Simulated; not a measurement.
Results of a calculation; reference values are marked as such.
The radium ion Ra+, 87 electrons, occupied as [Rn] 7s1 (the NIST ground configuration).

Level of theory: scalar-relativistic Kohn-Sham, PBE, spin-polarised, spherical densities, finite nucleus; open shells are filled with parallel spins first (spin-orbit coupling, left out, can overturn this in heavy ions); Fermi nuclear charge, rms radius 5.7211 fm (a radial shooting solver on a logarithmic mesh with Libxc functionals).

Energy parts (eV):
| part | energy |
|---|---|
| total | -679271.15 |
| kinetic | 784437.75 |
| electron-nucleus | -1707173.61 |
| Hartree | 255328.46 |
| exchange-correlation | -11863.76 |

Orbitals (lengths in bohr, moments of r in powers of bohr; <r^-3> diverges for s and p1/2; r(max) is where P^2 peaks):
orbital  occ.  eigenvalue (eV)  <r^-3>    r(max)       <r^4>      <r^2>
1s up       1        -104125.8       -  0.008785   2.475e-07  0.0002963
1s down     1        -104125.8       -  0.008785   2.475e-07  0.0002963
2s up       1        -19143.02       -   0.05166  0.00003462   0.004453
2s down     1        -19143.02       -   0.05166  0.00003462   0.004453
2p up       3        -16139.64   39410   0.04364  0.00003024   0.003896
2p down     3        -16139.64   39410   0.04364  0.00003024   0.003896
3s up       1        -4753.100       -    0.1459    0.001227    0.02853
3s down     1        -4753.097       -    0.1459    0.001227    0.02853
3p up       3        -3908.847    9394    0.1476    0.001420    0.03012
3p down     3        -3908.843    9394    0.1476    0.001420    0.03012
3d up       5        -3123.616    1084    0.1204    0.001092    0.02502
3d down     5        -3123.613    1084    0.1204    0.001092    0.02502
4s up       1        -1170.384       -    0.3260     0.02552     0.1334
4s down     1        -1170.378       -    0.3260     0.02552     0.1334
4p up       3        -893.9925    2407    0.3463     0.03484     0.1543
4p down     3        -893.9864    2407    0.3463     0.03484     0.1543
4d up       5        -598.0800   250.5    0.3502     0.04480     0.1700
4d down     5        -598.0730   250.5    0.3502     0.04480     0.1700
4f up       7        -278.2624   54.33    0.3080     0.05758     0.1772
4f down     7        -278.2552   54.33    0.3080     0.05758     0.1772
5s up       1        -247.8773       -    0.6889      0.5055     0.5986
5s down     1        -247.8652       -    0.6889      0.5055     0.5986
5p up       3        -165.3527   526.3    0.7652      0.8442     0.7652
5p down     3        -165.3368   526.4    0.7652      0.8440     0.7651
5d up       5         -74.9260   42.30    0.8811       1.975      1.129
5d down     5         -74.8982   42.31    0.8810       1.974      1.129
6s up       1         -40.6075       -     1.518       14.28      3.137
6s down     1         -40.5398       -     1.518       14.14      3.125
6p up       3         -22.2563   74.76     1.833       36.72      4.920
6p down     3         -22.1000   75.75     1.830       35.48      4.852
7s up       1          -7.9778       -     3.828       610.6      20.46
7s down     0          -7.2271       -     3.784       550.6      19.47

The highest occupied level is 7s up at -7.978 eV. The density falls to 0.001 e/bohr^3 at r = 4.77 bohr. Summed over all electrons, <r^2> = 79.01 bohr^2, which gives a Langevin (diamagnetic) susceptibility term of -62.6 x 10^-6 cm^3/mol. Spin moment in Bohr magnetons: 1.

The run behind this took 0.3 s of wall time on one thread (processor not recorded).
